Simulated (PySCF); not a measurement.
Isomers of C3H10Si2. The calculation used PySCF, PBE0-D3(BJ)/def2-SVP geometry optimisation, gas phase. One conformer each; no zero-point energy, no entropy. No frequencies were run at this level. Point groups hold within 0.08 Å.

Problem. Order them by energy at this level, lowest first, and give relative energies in kcal/mol.
A. `C/C([SiH3])=C\[SiH3]`
B. `[SiH2]1C[SiH](C1)C`
C. `[CH3:1][CH:2]1[SiH2:3][CH2:4][SiH2:5]1` with C1–C2–Si3–C4 -145°, C2–Si3–C4–Si5 18°, Si3–C4–Si5–C2 -18°, C1–C2–Si5–C4 145°
D. `[CH3:1][SiH2:2]/[CH:3]=[CH:4]/[SiH3:5]` with C1–Si2–C3–C4 -114°
E. `[CH2:1]1[CH2:2][SiH2:3][SiH2:4][CH2:5]1` with C5–C1–C2–Si3 52°, C1–C2–Si3–Si4 -26°, C2–Si3–Si4–C5 0°, Si3–Si4–C5–C1 26°

Solution. B (0.0), E (6.6), C (11.3), D (28.7), A (35.3).

As drawn, the lowest has a four-membered ring, which the highest lacks; the highest has a C=C bond outside aromatic rings, which the lowest lacks.

| SMILES | E (Eh) | E rel (kcal/mol) | dipole (D) | point group | A, B, C (MHz) |
| --- | --- | --- | --- | --- | --- |
| C[SiH]1C[SiH2]C1 | -698.68803 | 0.0 | 0.78 | Cs | 5469, 2171, 1895 |
| C1C[SiH2][SiH2]C1 | -698.67743 | 6.6 | 1.11 | Cs | 3584, 3229, 1878 |
| CC1[SiH2]C[SiH2]1 | -698.67008 | 11.3 | 0.51 | Cs | 3883, 2964, 1854 |
| C[SiH2]/C=C/[SiH3] | -698.64235 | 28.7 | 0.86 | C1 | 9924, 996.7, 959.3 |
| C/C([SiH3])=C\[SiH3] | -698.63176 | 35.3 | 0.60 | near Cs | 6504, 1386, 1182 |

Problem. As an exercise, what shares would exp(−E/RT) give at 1000 K from these electronic energies alone (no entropy, no degeneracies)?

Solution. RT = 1.987 kcal/mol: C[SiH]1C[SiH2]C1 96.3 %, C1C[SiH2][SiH2]C1 3.4 %, CC1[SiH2]C[SiH2]1 0.3 %, C[SiH2]/C=C/[SiH3] under 0.1 %, C/C([SiH3])=C\[SiH3] under 0.1 %.

Run times: 5 timed runs behind this (PBE0-D3(BJ)/def2-SVP geometry optimisation; inputs of 15 atoms) took 27 to 76 s of wall time each (median 37 s), on one thread of various Arm Neoverse and Intel Xeon processors. The hosts were shared with other jobs.
